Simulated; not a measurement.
Species: Am37+. Configuration: [Kr] 4d10 4f12. Method: scalar-relativistic Kohn-Sham, PBE, spin-unpolarised, spherical densities, point nucleus; computed with a radial shooting solver on a logarithmic mesh with Libxc functionals.

Normalised radial functions P(r) = r R(r), r in bohr:

```
   r/bohr * 4s (the largest magnitude, 2.19, reaches the edge; | marks zero)
0.0008561                             |   *
0.0009653                             |   *
 0.001088                             |   *
 0.001237                             |    *
 0.001395                             |    *
 0.001572                             |    *
 0.001773                             |     *
 0.001999                             |     *
 0.002254                             |     *
 0.002541                             |      *
 0.002865                             |      *
  0.00323                             |      *
 0.003642                             |      *
 0.004107                             |      *
  0.00463                             |       *
 0.005263                             |       *
 0.005934                             |      *
  0.00669                             |      *
 0.007543                             |      *
 0.008505                             |     *
 0.009589                             |    *
  0.01081                             |   *
  0.01219                             | *
  0.01374                             |*
   0.0155                            *|
  0.01747                          *  |
   0.0197                        *    |
  0.02221                      *      |
  0.02525                    *        |
  0.02846                   *         |
  0.03209                  *          |
  0.03618                  *          |
   0.0408                   *         |
    0.046                    *        |
  0.05186                       *     |
  0.05848                           * |
  0.06593                             |  *
  0.07434                             |       *
  0.08382                             |           *
   0.0945                             |              *
   0.1066                             |               *
   0.1211                             |              *
   0.1365                             |          *
    0.154                             |   *
   0.1736                         *   |
   0.1957                 *           |
   0.2207         *                   |
   0.2488    *                        |
   0.2805  *                          |
   0.3163   *                         |
   0.3566      *                      |
   0.4021           *                 |
   0.4533                *            |
   0.5152                     *       |
   0.5809                         *   |
    0.655                           * |
   0.7385                            *|
   0.8327                             *
   0.9388                             *
    1.059                             *
```

4s: eigenvalue -2763.1 eV, 3 radial nodes at r = 0.0145, 0.0610, 0.164 bohr, <r> = 0.299 bohr, 90 % of the charge inside 0.426 bohr.

Run time: the run behind this took 0.24 s on one thread (processor not recorded).
